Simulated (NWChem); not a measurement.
Molecule: C2H6O2Si; SMILES O=C[SiH2]OC

```xyz
11

C     -1.1589    -1.6197     0.2146
O      0.0762    -1.3000    -0.4150
Si     1.0584    -0.0399     0.0683
C      0.0883     1.6428     0.0239
O     -1.1231     1.6944    -0.1169
H     -1.0203    -1.8852     1.2883
H     -1.5916    -2.5006    -0.3011
H     -1.8763    -0.7749     0.1471
H      2.2083     0.0189    -0.8923
H      1.5744    -0.2024     1.4810
H      0.6866     2.6092     0.1448
```
Atoms are numbered in this order, from 1.

Results from NWChem. Medium grid unless said otherwise, to which SCAN and Minnesota functionals are sensitive. All runs use the structure optimised with PBE-D3(BJ)/def2-SVP. Hybrids' shares of exact exchange are those that their runs print; pure functionals count as 0. The functionals differ in more than this share.

| row | share of exact exchange | orbital gap (eV) |
|---|---|---|
| PBE/def2-SVP | 0.00 | 2.70 |
| r2SCAN/def2-SVP | 0.00 | 3.17 |
| B3LYP/def2-SVP | 0.20 | 4.91 |
| PBE0/def2-SVP | 0.25 | withheld |
| M06-2X/def2-SVP | 0.54 | 7.97 |

Q: Fit a straight line of the last column on the one before it, predict the withheld value, and compare with the run.

A: 
1. Means of the 4 shown rows: x = 0.185, y = 4.688. Slope Σ(x − x̄)(y − ȳ)/Σ(x − x̄)² = 1.817/0.1947 = 9.333; intercept 2.961.
2. The shown rows scatter about the line by 0.173 (root mean square); the largest residual is -0.26, at PBE/def2-SVP.
3. At x = 0.25 (PBE0/def2-SVP; inside the shown range) the line gives 5.29.
4. The run gives 5.37, +0.08 from the line, 0.5 times the scatter.
